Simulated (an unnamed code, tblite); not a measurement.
Cost and result up the ladder for FeCl naphthalocyanine (C₄₈H₂₄ClFeN₈) (82 atoms). Total charge 0; sextet. Geometry: PBE-D4/def2-SVP.

Cartesian coordinates in Å:
```
C -8.971 1.049 0.597
C -8.718 1.504 1.920
C -7.415 1.629 2.379
C -6.305 1.303 1.544
C -4.963 1.421 2.009
C -3.931 1.084 1.150
C -4.186 0.625 -0.179
C -5.477 0.499 -0.665
C -6.565 0.837 0.191
C -7.918 0.725 -0.244
C -2.879 0.358 -0.778
N -2.722 -0.099 -2.015
C -1.550 -0.457 -2.530
N -0.324 -0.482 -1.896
C 0.626 -0.971 -2.772
N 1.913 -1.192 -2.528
C 2.510 -0.912 -1.376
N 1.965 -0.265 -0.286
C 2.912 -0.190 0.715
N 2.769 0.346 1.922
C 1.620 0.815 2.395
N 0.383 0.789 1.780
C -0.557 1.329 2.635
N -1.866 1.439 2.435
C -2.477 1.080 1.312
N -1.892 0.644 0.142
C 0.102 1.744 3.873
C -0.381 2.318 5.038
C 0.534 2.587 6.097
C 0.103 3.180 7.321
C 1.000 3.436 8.348
C 2.375 3.110 8.197
C 2.831 2.534 7.021
C 1.941 2.254 5.942
C 2.401 1.659 4.731
C 1.485 1.417 3.721
C 4.150 -0.818 0.254
C 5.380 -1.011 0.860
C 6.403 -1.681 0.130
C 7.692 -1.915 0.697
C 8.681 -2.573 -0.018
C 8.426 -3.028 -1.341
C 7.187 -2.818 -1.926
C 6.143 -2.147 -1.222
C 4.865 -1.933 -1.814
C 3.894 -1.277 -1.075
C -0.011 -1.272 -4.053
C 0.482 -1.790 -5.240
C -0.420 -1.990 -6.325
C 0.023 -2.517 -7.575
C -0.862 -2.711 -8.625
C -2.238 -2.385 -8.472
C -2.705 -1.870 -7.273
C -1.827 -1.657 -6.169
C -2.299 -1.131 -4.931
C -1.394 -0.945 -3.900
H -10.009 0.955 0.243
H -9.560 1.759 2.581
H -7.216 1.982 3.402
H -4.753 1.772 3.031
H -5.659 0.143 -1.690
H -8.112 0.371 -1.269
H -1.449 2.560 5.144
H -0.962 3.432 7.437
H 0.648 3.894 9.286
H 3.078 3.317 9.018
H 3.896 2.280 6.901
H 3.462 1.398 4.602
H 5.564 -0.653 1.885
H 7.886 -1.561 1.721
H 9.668 -2.744 0.437
H 9.218 -3.549 -1.900
H 6.987 -3.170 -2.950
H 4.653 -2.281 -2.836
H 1.548 -2.043 -5.342
H 1.088 -2.769 -7.690
H -0.502 -3.120 -9.581
H -2.932 -2.543 -9.312
H -3.770 -1.617 -7.152
H -3.362 -0.881 -4.798
Fe 0.132 0.683 -0.261
Cl 0.518 2.700 -1.036
```

The unnamed code on 11 threads of AMD EPYC 7R13 on a shared host and a whole NVIDIA H100 80GB HBM3; xTB runs through tblite. Times are rough, summed over both states, and most runs start from the orbitals of an earlier one. PBE0-D4/def2-TZVP serves as the yardstick here, not as an exact answer. The other state is a septet, and no other spin of it was run.

The xTB rows come from tblite. Single mean-field runs in def2-TZVP are fitted with def2-universal-jkfit. At PBE-D4/def2-TZVP a quartet of charge 0 lies 0.55 eV below the sextet, each at its own geometry.

At PBE0-D4/def2-TZVP the highest occupied level of the sextet has α spin (-5.00 eV), and emptying it gives a quintet, which wasn't run; the ionisation energy to the septet shown is then probably not the lowest one.

Raw xTB energies of ions are shifted by several eV, and xTB has no spin-polarisation term.

```json
{"level": "GFN2-xTB", "functions": "266"}
{"level": "GFN1-xTB", "functions": "290"}
{"level": "PBE-D4/def2-TZVP (with forces)", "functions": "1962", "wall time": "59 s"}
{"level": "r2SCAN-D4/def2-TZVP", "functions": "1962", "wall time": "75 s"}
{"level": "PBE0-D4/def2-TZVP", "functions": "1962", "wall time": "1.8 min"}
```

**Question.** Estimate what each level gives for the vertical IE (eV).

**Answer.** 
```csv
level,vertical IE (eV),difference from PBE0-D4/def2-TZVP (eV),remarks
GFN2-xTB,11.26,5.43,–
GFN1-xTB,12.20,6.37,–
PBE-D4/def2-TZVP (with forces),5.90,0.07,lower spin may lie lower (+1 septet)
r2SCAN-D4/def2-TZVP,5.82,-0.01,–
PBE0-D4/def2-TZVP,5.83,0.00,–
```
